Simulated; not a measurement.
Gas-phase electronic energies from the program, PBE0-D4/def2-TZVP geometries. CCSD(T)/CBS adds triple-zeta CCSD(T) − MP2 to the extrapolated MP2 energy (def2 sets, frozen cores). Functionals use def2-TZVPP. B3LYP here is the variant with VWN-RPA as its local correlation; programs differ in this. For Se outer-core shells are correlated without core-valence functions, which leaves a few kJ/mol of doubt a bond. Scalar relativity is left out up to krypton. One conformer a species, not always the lowest.

Reaction (redistribution): `BC1[SiH2][Se]1` + `C[SiH](F)CO` → `B[SiH](C)CO` + `FC1[SiH2][Se]1`

`BC1[SiH2][Se]1`:

Cartesian coordinates in Å:
```
B -0.130 -1.454 -0.085
C -0.287 -0.173 0.699
Si 0.244 1.271 -0.386
Se 1.329 0.772 1.467
H 0.932 -1.770 -0.536
H -1.104 -2.111 -0.325
H -1.184 0.047 1.271
H -0.677 2.427 -0.414
H 0.877 0.990 -1.691
```

`C[SiH](F)CO`:

Z-matrix (Å, degrees):
```
C
Si 1 1.855
H 1 1.093 2 111.3
H 1 1.092 2 110.9 3 120.6
H 1 1.094 2 110.4 3 -120.0
F 2 1.613 1 109.2 3 -60.4
C 2 1.879 1 113.4 3 56.0
H 2 1.485 1 111.8 3 -177.8
O 7 1.422 2 111.7 1 -170.4
H 7 1.095 2 109.9 1 71.4
H 7 1.101 2 110.8 1 -45.5
H 9 0.961 7 108.3 2 52.8
```

`B[SiH](C)CO`:

Cartesian coordinates in Å:
```
B -0.486 1.090 1.593
Si 0.630 0.051 0.277
C 0.726 1.037 -1.324
C -0.169 -1.635 -0.072
O -1.534 -1.479 -0.453
H -1.611 0.789 1.883
H -0.064 2.082 2.113
H 2.007 -0.155 0.825
H 1.101 2.048 -1.156
H 1.393 0.537 -2.030
H -0.263 1.104 -1.784
H 0.328 -2.121 -0.917
H -0.066 -2.320 0.781
H -1.991 -1.029 0.263
```

`FC1[SiH2][Se]1`:

Cartesian coordinates in Å:
```
F 0.804 0.592 -1.700
C 0.137 -0.253 -0.868
Si -0.301 0.298 0.851
Se 1.294 -1.212 0.466
H -0.459 -0.956 -1.441
H 0.101 1.669 1.229
H -1.577 -0.137 1.462
```

Is it downhill or uphill in electronic energy at CCSD(T)/CBS, and by how much? (Best estimate.)

The calculation gave: Uphill: ΔE = +76.1 kcal/mol.

What do these levels give: PBE-D4, r2SCAN-D4, PBE0-D4, ωB97M-V, B2PLYP, PBE, B3LYP, HF/def2-TZVPP, SCS-MP2/def2-TZVPP, MP2/def2-QZVPP, SCS-MP2/def2-QZVPP, CCSD/CBS(def2)? (An estimate is asked.)

The program gave: PBE-D4 69.0, r2SCAN-D4 73.8, PBE0-D4 72.0, ωB97M-V 75.3, B2PLYP 75.6, PBE 68.9, B3LYP 72.9, HF/def2-TZVPP 76.7, SCS-MP2/def2-TZVPP 77.9, MP2/def2-QZVPP 80.6, SCS-MP2/def2-QZVPP 78.6, CCSD/CBS(def2) 76.5 kcal/mol.

Largest T1 diagnostic among the species: 0.012.

From PBE to PBE0 (25 % exact exchange), in def2-TZVPP and without D4, ΔE moves by +3.0 kcal/mol.

Wall times of runs on species here (7 to 14 atoms): PBE-D4/def2-TZVPP single point (4 runs), 2.2 to 2.6 s each; r2SCAN-D4/def2-TZVPP single point (4 runs), 3.6 to 4.9 s each; B97M-V/def2-TZVPP single point (2 runs), 6.5 to 8.5 s each; MP2/def2-QZVPP single point (4 runs), 19 to 25 s each; PBE0-D4/def2-TZVP relaxation (4 runs), 25 to 37 s each; PBE0-D4/def2-TZVP vibrational analysis (2 runs), 1.7 to 2.5 min each. They ran on 2 to 4 threads of various AMD EPYC and Arm Neoverse processors. The hosts were shared, so the times are rough. The program was a development build.
